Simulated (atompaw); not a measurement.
**Cs PAW (atompaw): all-electron and pseudo phase curves**

* Element: Cs (Z = 55)
* Generator: atompaw 4.2.0.5
* Type: PAW
* Functional: PBE
* Relativity: scalar-relativistic
* Frozen core: [Kr] 4d10
* Valence charge: 9
* Reference configuration: 5s2 5p6 5d0.5 6s0.5 6p0
* Partial waves: 5s (bound): rc 2.95 bohr; 6s (bound): rc 2.65 bohr; 5p (bound): rc 3.00 bohr; 6p (bound, empty): rc 3.00 bohr; 5d (bound): rc 3.00 bohr; 5d channel at 0.95 Ry: rc 3.00 bohr; 4f channel at 0.3 Ry: rc 3.00 bohr
* Local potential: troulliermartins scheme with l = 4 at 0 Ry, radius 2.30 bohr
* Core correction: smooth core density matched at 1.90 bohr
* Augmentation charge: besselshape compensation charge, radius 3.00 bohr; PAW radius 3.00 bohr; waves and projectors: custom rrkj gramschmidtortho

The phase is arctan(r·u′/u) with u = r·R(r), unwrapped; energies in Ry, scanned from -4 to 5 Ry. A pole is an energy at which the radial function vanishes at the test radius. The pseudo phase is shifted by a multiple of π to meet the all-electron one at the reference energy, and phase errors are pseudo minus all-electron; the curves can meet again beyond the range given. Levels narrower than the energy grid can be missing from the lists of poles.

For each channel, where are the poles, and over which energies does the pseudopotential scatter like the atom?

```json
{"channel": "s", "radius (bohr)": "3.00", "reference energy (Ry)": "-0.16", "poles, all-electron": "-1.77, 3.81", "poles, pseudo": "-2.58, -1.76, 4.24", "unbroken range about the reference energy with phases within 0.05 rad": "above -2.5", "phase error 1 Ry above the reference energy (rad)": "+0.029"}
{"channel": "p", "radius (bohr)": "3.00", "reference energy (Ry)": "-0.06", "poles, all-electron": "-0.56", "poles, pseudo": "-0.56, 4.95", "unbroken range about the reference energy with phases within 0.05 rad": "the whole range", "phase error 1 Ry above the reference energy (rad)": "+0.001"}
{"channel": "d", "radius (bohr)": "3.00", "reference energy (Ry)": "-0.03", "poles, all-electron": "1.34", "poles, pseudo": "1.34", "unbroken range about the reference energy with phases within 0.05 rad": "below 3.1", "phase error 1 Ry above the reference energy (rad)": "+0.000"}
{"channel": "f", "radius (bohr)": "3.00", "reference energy (Ry)": "0.30", "poles, all-electron": "0.91, 4.03", "poles, pseudo": "1.43, 3.82", "unbroken range about the reference energy with phases within 0.05 rad": "below 0.4", "phase error 1 Ry above the reference energy (rad)": "+0.325"}
```

Note: ghost state, extra bound levels that the all-electron valence spectrum of the same l lacks: s at -35.0 eV. A true bound ghost makes a file unfit for plane-wave use.

Phases in the d channel:

```csv
E (Ry),all-electron,pseudo
-4.00,1.400,1.399
-3.76,1.394,1.393
-3.52,1.387,1.387
-3.28,1.380,1.379
-3.04,1.372,1.371
-2.80,1.363,1.362
-2.56,1.352,1.351
-2.32,1.340,1.339
-2.08,1.325,1.324
-1.84,1.306,1.306
-1.60,1.284,1.283
-1.36,1.254,1.254
-1.12,1.214,1.214
-0.88,1.156,1.156
-0.64,1.064,1.063
-0.40,0.896,0.896
-0.16,0.528,0.527
0.08,-0.257,-0.257
0.32,-0.954,-0.954
0.56,-1.261,-1.262
0.80,-1.410,-1.410
1.04,-1.498,-1.498
1.28,-1.558,-1.558
1.52,-1.605,-1.605
1.76,-1.645,-1.646
2.00,-1.683,-1.685
2.24,-1.722,-1.725
2.48,-1.766,-1.772
2.72,-1.819,-1.833
2.96,-1.891,-1.922
3.20,-2.000,-2.074
3.44,-2.188,-2.401
3.68,-2.567,-3.162
3.92,-3.265,-3.947
4.16,-3.891,-4.289
4.40,-4.204,-4.445
4.64,-4.363,-4.534
4.88,-4.457,-4.592
```

Run time: the atompaw run behind this took 15 s (wall time) on one thread (processor not recorded).
